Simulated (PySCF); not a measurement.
## Substituent effects on chemical shifts

Parent skeleton `[CH3:1][S:2][SiH:3]([NH2:4])[SiH3:5]`; one hydrogen on atom 4 is replaced by X. Hydrogens on one atom are averaged.

PySCF 2.14 calculation with NMR shieldings at PBE0/pcSseg-1/GIAO and geometry from GFN2-xTB; a single conformation, rapidly exchanging positions averaged, non-relativistic Hamiltonian, gas phase.

Shifts are taken against calculated references (same method and geometry level): 13C (186.93 ppm) and 29Si (349.16 ppm) and 1H (31.72 ppm) against TMS; 33S (503.73 ppm) vs CS2; NH3 for 15N (267.73 ppm).

Q: Give δ (ppm) for X = iPr, C2H5, nPr, cBu, allyl, CH3, cPr.

A: 
```
    X                    SMILES    C1      S2    Si3    N4     Si5  H(C1)  H(Si3)  H(Si5)
  iPr   CS[Si@@H]([SiH3])NC(C)C  13.5  -151.1  -15.2  65.2  -120.6   2.12    5.70    3.51
 C2H5       CCN[Si@H]([SiH3])SC  11.3  -211.9  -10.4  30.6  -127.3   1.97    6.07    3.36
  nPr      CCCN[Si@H]([SiH3])SC  11.2  -213.1   -8.9  27.2  -126.0   1.97    6.07    3.41
  cBu  CS[Si@@H]([SiH3])NC1CCC1  11.5  -209.7  -12.0  56.3  -127.0   1.96    6.02    3.34
allyl     C=CCN[Si@H]([SiH3])SC  11.6  -212.7   -7.1  32.6  -126.8   1.97    6.01    3.40
  CH3        CN[Si@H]([SiH3])SC  13.5  -148.3  -10.2  26.1  -120.3   2.11    5.56    3.55
  cPr   CS[Si@@H]([SiH3])NC1CC1  11.6  -211.9   -6.4  31.1  -124.7   1.99    5.98    3.43
```

Q: Which position responds most, and to which substituents?

A: S2: from -213.1 ppm with nPr to -148.3 ppm with CH3.

Experimental scales use liquid or dissolved standards, which lie at an offset from isolated NH3 (liquid NH3: subtract about 20 ppm).

Time and hardware: 7 timed runs behind this (PBE0/pcSseg-1 NMR shielding; inputs of 17 to 24 atoms) needed 61 s to 2.4 min of wall time each (median 87 s), on one thread of Arm Neoverse N1. The hosts were shared with other jobs.
